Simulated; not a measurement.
C3H9N, SMILES `CCCN` (charge 0, multiplicity 1).

Cartesian coordinates (Å):
SMILES: CCCN
```xyz
13

C      1.7006     0.2367    -0.2248
C      0.3061    -0.3394    -0.3994
C     -0.7247     0.3297     0.5003
N     -2.0862    -0.1647     0.3937
H      2.0489     0.1196     0.8054
H      2.4252    -0.2551    -0.8772
H      1.7171     1.3053    -0.4567
H      0.3172    -1.4154    -0.1880
H     -0.0128    -0.2358    -1.4434
H     -0.4101     0.2307     1.5453
H     -0.7389     1.4059     0.2945
H     -2.1183    -1.1549     0.6064
H     -2.4240    -0.0626    -0.5561
```
Charge 0, spin multiplicity 1.

Frozen-core energies in 6-31g from the program at a geometry from PBE0-D3(BJ)/def2-TZVP; the HF reference has <S^2> = 0.00 and the T1 diagnostic is 0.006.

```csv
level,energy (Ha)
HF,-173.20801
MP2,-173.59404
CCSD,-173.64273
```

Estimate the energies of CCSD(T), CCSDT and CCSDT(Q), and give each level's difference from CCSDT(Q).


| level | energy (Ha) | difference from CCSDT(Q) (mHa) |
|---|---|---|
| MP2 | -173.59404 | 59.04 |
| CCSD | -173.64273 | 10.35 |
| CCSD(T) | -173.65173 | 1.35 |
| CCSDT | -173.65237 | 0.70 |
| CCSDT(Q) | -173.65308 | 0.00 |
